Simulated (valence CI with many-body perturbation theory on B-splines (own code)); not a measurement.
Fr4+: electric-dipole lines

Level of theory: relativistic CI+MBPT: five valence electrons over a frozen Dirac-Fock core [Xe] 4f14 5d10, radial functions for each j: 9 s, 9 p, 8 d, 6 f, 3 g, 1 h, with the one-electron correlation potential Σ1, the two-electron term Σ2, the three-electron term Σ3, Breit, model QED; selected CI, second order for the rest, scaled by the run's own slope (own B-spline code, finite nucleus).

No measured levels were compared; by estimate levels hold to about 250 cm⁻¹ or 0.2 % of their energy and the worst to 1 %, as in measured heavy ions of charge 2 to 7; those with d or f electrons hold less well. Core correlation moves these levels by up to 11000 cm⁻¹, and in measured spectra 5 to 20 % of such shifts remained as error; rates that hang on mixing are uncertain with them. Among the levels kept, up to 590 cm⁻¹ of a level comes from second order outside the variational space, and about a tenth of that is noise between levels of different J, which matters for small intervals.

Lines 151 to 200 of 221 in falling wavelength, among levels below 220230 cm⁻¹, chosen from the strongest by gf and those to the six lowest levels. Wavelengths and rates use the calculated energies, so an error of 300 cm⁻¹ moves a line at 84.47 nm by 0.25 % and its rate by three times that or more. Electric multipoles are in the length gauge, E1 and E2 with the static RPA response of the core. Weak lines are less certain than strong ones. Lines between different terms over intervals too small for the method are left out, as are lines whose strength nearly cancels. Where a level lies close to another of its J and parity, the split of strength between their lines is uncertain. The highest levels of a list are the least certain.

Levels are named by their leading jj configuration (3d3/2^4 stands for four electrons in 3d with j = 3/2), which in mixed levels can hold well under half, so a name can repeat and another be missing. Letters in brackets count levels of one name in rising energy.

| λ vac (nm) | Upper | Lower | A (s⁻¹) | S (a.u.) with core polarisation | S without |
| --- | --- | --- | --- | --- | --- |
| 84.47 | (6s 6p1/2 6p3/2^3) J=5/2 | (6s^2 6p3/2^3) J=3/2 | 7.12e+07 | 1.27e-01 | 2.31e-01 |
| 83.57 | (6s 6p1/2^2 6p3/2^2) J=3/2 | (6s^2 6p1/2 6p3/2^2) J=5/2 | 3.17e+08 | 3.66e-01 | 5.57e-01 |
| 83.41 | (6s^2 6p1/2 6p3/2 7s) J=3/2 [c] | (6s^2 6p3/2^3) J=3/2 | 2.22e+06 | 2.54e-03 | 1.87e-03 |
| 81.83 | (6s^2 6p1/2^2 7s) J=1/2 | (6s^2 6p1/2 6p3/2^2) J=3/2 | 7.79e+06 | 4.21e-03 | 4.03e-03 |
| 80.13 | (6s^2 6p1/2 6p3/2 6d3/2) J=3/2 [a] | (6s^2 6p1/2 6p3/2^2) J=1/2 | 4.25e+07 | 4.32e-02 | 4.55e-02 |
| 79.87 | (6s^2 6p1/2 6p3/2 6d3/2) J=1/2 [a] | (6s^2 6p1/2 6p3/2^2) J=1/2 | 2.20e+07 | 1.11e-02 | 1.02e-02 |
| 79.02 | (6s^2 6p1/2 6p3/2 6d5/2) J=3/2 [a] | (6s^2 6p1/2 6p3/2^2) J=1/2 | 9.39e+06 | 9.15e-03 | 1.26e-02 |
| 78.73 | (6s 6p1/2^2 6p3/2^2) J=3/2 | (6s^2 6p1/2 6p3/2^2) J=3/2 | 1.68e+08 | 1.62e-01 | 2.34e-01 |
| 77.58 | (6s 6p1/2^2 6p3/2^2) J=1/2 | (6s^2 6p1/2 6p3/2^2) J=3/2 | 4.22e+07 | 1.95e-02 | 1.67e-02 |
| 74.03 | (6s^2 6p1/2 6p3/2 6d3/2) J=5/2 [a] | (6s^2 6p1/2 6p3/2^2) J=5/2 | 8.07e+07 | 9.70e-02 | 1.06e-01 |
| 73.73 | (6s^2 6p1/2 6p3/2 6d3/2) J=3/2 [a] | (6s^2 6p1/2 6p3/2^2) J=5/2 | 4.61e+08 | 3.64e-01 | 4.06e-01 |
| 72.78 | (6s^2 6p1/2 6p3/2 6d5/2) J=3/2 [a] | (6s^2 6p1/2 6p3/2^2) J=5/2 | 1.12e+07 | 8.56e-03 | 4.48e-03 |
| 71.78 | (6s^2 6p1/2 6p3/2 6d5/2) J=7/2 [a] | (6s^2 6p1/2 6p3/2^2) J=5/2 | 1.85e+08 | 2.71e-01 | 3.20e-01 |
| 71.37 | (6s^2 6p1/2^2 6d3/2) J=3/2 | (6s^2 6p1/2^2 6p3/2) J=3/2 | 3.03e+08 | 2.17e-01 | 2.32e-01 |
| 70.94 | (6s^2 6p1/2 6p3/2 6d5/2) J=1/2 | (6s^2 6p1/2 6p3/2^2) J=1/2 | 7.52e+07 | 2.65e-02 | 3.49e-02 |
| 70.80 | (6s^2 6p1/2 6p3/2 6d3/2) J=7/2 | (6s^2 6p1/2 6p3/2^2) J=5/2 | 2.37e+07 | 3.32e-02 | 4.02e-02 |
| 70.20 | (6s^2 6p1/2 6p3/2 6d3/2) J=5/2 [a] | (6s^2 6p1/2 6p3/2^2) J=3/2 | 2.23e+07 | 2.29e-02 | 2.82e-02 |
| 69.98 | (6s 6p1/2^2 6p3/2^2) J=5/2 | (6s^2 6p1/2^2 6p3/2) J=3/2 | 5.09e+08 | 5.16e-01 | 5.05e-01 |
| 69.95 | (6s^2 6p1/2 6p3/2 6d5/2) J=5/2 [a] | (6s^2 6p1/2 6p3/2^2) J=5/2 | 7.60e+08 | 7.70e-01 | 7.79e-01 |
| 69.93 | (6s^2 6p1/2 6p3/2 6d3/2) J=3/2 [a] | (6s^2 6p1/2 6p3/2^2) J=3/2 | 2.90e+07 | 1.96e-02 | 1.76e-02 |
| 69.82 | (6s^2 6p1/2 6p3/2 6d5/2) J=3/2 [b] | (6s^2 6p1/2 6p3/2^2) J=1/2 | 4.78e+08 | 3.21e-01 | 4.04e-01 |
| 69.72 | (6s^2 6p1/2 6p3/2 6d3/2) J=1/2 [a] | (6s^2 6p1/2 6p3/2^2) J=3/2 | 2.50e+08 | 8.37e-02 | 8.38e-02 |
| 69.08 | (6s^2 6p1/2 6p3/2 6d5/2) J=3/2 [a] | (6s^2 6p1/2 6p3/2^2) J=3/2 | 4.94e+08 | 3.22e-01 | 2.87e-01 |
| 68.85 | (6s^2 6p1/2 6p3/2 6d3/2) J=3/2 [b] | (6s^2 6p1/2 6p3/2^2) J=1/2 | 3.19e+07 | 2.06e-02 | 1.96e-02 |
| 68.43 | (6s^2 6p1/2 6p3/2 7s) J=3/2 [a] | (6s^2 6p1/2 6p3/2^2) J=1/2 | 1.29e+07 | 8.14e-03 | 1.20e-02 |
| 67.37 | (6s^2 6p1/2 6p3/2 6d3/2) J=1/2 [b] | (6s^2 6p1/2 6p3/2^2) J=1/2 | 1.08e+08 | 3.27e-02 | 6.25e-02 |
| 66.53 | (6s^2 6p1/2 6p3/2 6d5/2) J=5/2 [a] | (6s^2 6p1/2 6p3/2^2) J=3/2 | 6.33e+08 | 5.52e-01 | 6.47e-01 |
| 66.38 | (6s^2 6p1/2 6p3/2 6d3/2) J=5/2 [b] | (6s^2 6p1/2 6p3/2^2) J=5/2 | 4.58e+08 | 3.97e-01 | 4.29e-01 |
| 65.83 | (6s^2 6p1/2 6p3/2 7s) J=3/2 [b] | (6s^2 6p1/2 6p3/2^2) J=1/2 | 2.11e+08 | 1.19e-01 | 2.04e-01 |
| 65.05 | (6s^2 6p1/2 6p3/2 7s) J=1/2 | (6s^2 6p1/2 6p3/2^2) J=1/2 | 2.72e+09 | 7.39e-01 | 7.38e-01 |
| 64.91 | (6s^2 6p1/2 6p3/2 6d5/2) J=3/2 [b] | (6s^2 6p1/2 6p3/2^2) J=5/2 | 3.04e+07 | 1.64e-02 | 5.82e-03 |
| 64.07 | (6s^2 6p1/2 6p3/2 6d3/2) J=3/2 [b] | (6s^2 6p1/2 6p3/2^2) J=5/2 | 1.02e+07 | 5.31e-03 | 1.10e-02 |
| 64.06 | (6s^2 6p1/2^2 6d5/2) J=5/2 | (6s^2 6p1/2^2 6p3/2) J=3/2 | 5.29e+09 | 4.12e+00 | 5.17e+00 |
| 63.70 | (6s^2 6p1/2 6p3/2 7s) J=3/2 [a] | (6s^2 6p1/2 6p3/2^2) J=5/2 | 3.23e+08 | 1.65e-01 | 1.15e-01 |
| 63.29 | (6s^2 6p1/2 6p3/2 6d3/2) J=5/2 [b] | (6s^2 6p1/2 6p3/2^2) J=3/2 | 2.03e+09 | 1.52e+00 | 1.94e+00 |
| 63.02 | (6s^2 6p1/2 6p3/2 6d5/2) J=7/2 [b] | (6s^2 6p1/2 6p3/2^2) J=5/2 | 1.05e+10 | 1.03e+01 | 1.24e+01 |
| 62.82 | (6s^2 6p1/2 6p3/2 6d5/2) J=1/2 | (6s^2 6p1/2 6p3/2^2) J=3/2 | 4.37e+08 | 1.07e-01 | 6.08e-02 |
| 62.72 | (6s^2 6p1/2 6p3/2 7s) J=3/2 [c] | (6s^2 6p1/2 6p3/2^2) J=1/2 | 8.67e+09 | 4.22e+00 | 4.74e+00 |
| 62.57 | (6s^2 6p1/2 6p3/2 6d5/2) J=5/2 [b] | (6s^2 6p1/2 6p3/2^2) J=5/2 | 6.16e+06 | 4.47e-03 | 1.12e-02 |
| 62.28 | (6s^2 6p1/2^2 7s) J=1/2 | (6s^2 6p1/2^2 6p3/2) J=3/2 | 3.23e+09 | 7.71e-01 | 6.57e-01 |
| 61.95 | (6s^2 6p1/2 6p3/2 6d5/2) J=3/2 [b] | (6s^2 6p1/2 6p3/2^2) J=3/2 | 6.78e+08 | 3.18e-01 | 5.08e-01 |
| 61.56 | (6s^2 6p1/2 6p3/2 7s) J=5/2 | (6s^2 6p1/2 6p3/2^2) J=5/2 | 4.48e+08 | 3.10e-01 | 1.88e-01 |
| 61.18 | (6s^2 6p1/2 6p3/2 6d3/2) J=3/2 [b] | (6s^2 6p1/2 6p3/2^2) J=3/2 | 1.51e+08 | 6.81e-02 | 1.35e-01 |
| 60.84 | (6s^2 6p1/2 6p3/2 7s) J=3/2 [a] | (6s^2 6p1/2 6p3/2^2) J=3/2 | 2.03e+09 | 9.03e-01 | 9.22e-01 |
| 60.47 | (6s 6p1/2^2 6p3/2^2) J=3/2 | (6s^2 6p1/2^2 6p3/2) J=3/2 | 1.85e+09 | 8.07e-01 | 1.21e+00 |
| 60.01 | (6s^2 6p1/2 6p3/2 6d3/2) J=1/2 [b] | (6s^2 6p1/2 6p3/2^2) J=3/2 | 6.59e+07 | 1.40e-02 | 3.59e-02 |
| 59.81 | (6s^2 6p1/2 6p3/2 6d5/2) J=5/2 [b] | (6s^2 6p1/2 6p3/2^2) J=3/2 | 1.22e+10 | 7.73e+00 | 9.43e+00 |
| 59.79 | (6s 6p1/2^2 6p3/2^2) J=1/2 | (6s^2 6p1/2^2 6p3/2) J=3/2 | 4.21e+09 | 8.89e-01 | 1.07e+00 |
| 59.25 | (6s 6p1/2 6p3/2^3) J=5/2 | (6s^2 6p1/2 6p3/2^2) J=5/2 | 1.19e+10 | 7.31e+00 | 9.24e+00 |
| 58.89 | (6s^2 6p1/2 6p3/2 7s) J=5/2 | (6s^2 6p1/2 6p3/2^2) J=3/2 | 1.17e+09 | 7.06e-01 | 7.94e-01 |

Time and hardware: the calculation behind this took 14 min of wall time on one thread of Intel Xeon at 2.3 GHz. The host was shared with other jobs, which can slow a run.
